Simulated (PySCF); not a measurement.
Static response to an electric field

C5H11FO.
Cartesian coordinates in Å at the GFN2-xTB level; atoms count from 1:
```
atom  x, y, z in Å
C1     2.782    0.092   -0.153
O2     1.465    0.459    0.164
C3     0.510   -0.481   -0.273
C4    -0.891    0.017    0.081
C5    -1.950   -1.007   -0.319
C6    -1.139    1.357   -0.607
F7    -2.328    1.902   -0.184
H8     3.051   -0.867    0.308
H9     3.427    0.876    0.238
H10    2.920    0.010   -1.238
H11    0.595   -0.625   -1.363
H12    0.690   -1.453    0.211
H13   -0.933    0.186    1.161
H14   -1.893   -1.218   -1.385
H15   -1.809   -1.937    0.226
H16   -2.940   -0.619   -0.095
H17   -1.216    1.242   -1.694
H18   -0.351    2.071   -0.354
```

Level: B3LYP/def2-SVPD (PySCF), static field, nuclei fixed, core orbitals frozen in the response. The polarisability tensor in these axes (au):

```
x   79.45  0.67  0.33
y    0.67 67.38 -0.18
z    0.33 -0.18 61.08
```

**Question.** Diagonalise the tensor; give its mean and Δα, where Δα² is half the sum of the squared differences of the eigenvalues.

**Answer.** Principal values 61.06, 67.35 and 79.50 au; mean 69.30 au = 10.27 Å³ = 11.43 × 10⁻⁴⁰ C²·m²/J; Δα = 16.23 au (23 % of the mean).

**Question.** What is the dipole moment, and where does it point?

**Answer.** (1.92, -1.92, -0.88) D, 2.85 D in size, pointing from the negative to the positive side. Measured along this direction, the outermost atoms are F7 at the negative end and H8 at the positive end.

**Question.** Rayleigh depolarisation ratio (linearly polarised light, static tensor)?

**Answer.** ρ = 3Δα²/(45ᾱ² + 4Δα²) = 790.3/(216137 + 1053.7) = 0.00364.

**Question.** Refractivity n − 1 of an ideal gas of it at 350 K and 1 atm, from the electronic α?

**Answer.** N = p/kT = 2.0968 × 10¹⁹ cm⁻³, so n − 1 = 2π × N × 10.27 × 10⁻²⁴ cm³ = 1353 × 10⁻⁶ at long wavelengths, for an ideal gas.

**Question.** Find the Langevin capture rate constant for O2+ (31.990 u) meeting this molecule (106.079 u), k = 2.342 × 10⁻⁹ cm³/s × √(α in Å³ / reduced mass in u).

**Answer.** The reduced mass is 24.58 u, so k = 1.51 × 10⁻⁹ cm³/s. The formula leaves out the permanent dipole, which adds to the capture rate.

Isolated species at its GFN2-xTB geometry (one conformer only).

The TDDFT B3LYP/def2-SVPD run behind this (18 atoms in its input) took 79 s of wall time on one thread of Arm Neoverse N1, with a peak memory of 0.94 GiB. The host was shared, so the time is rough.
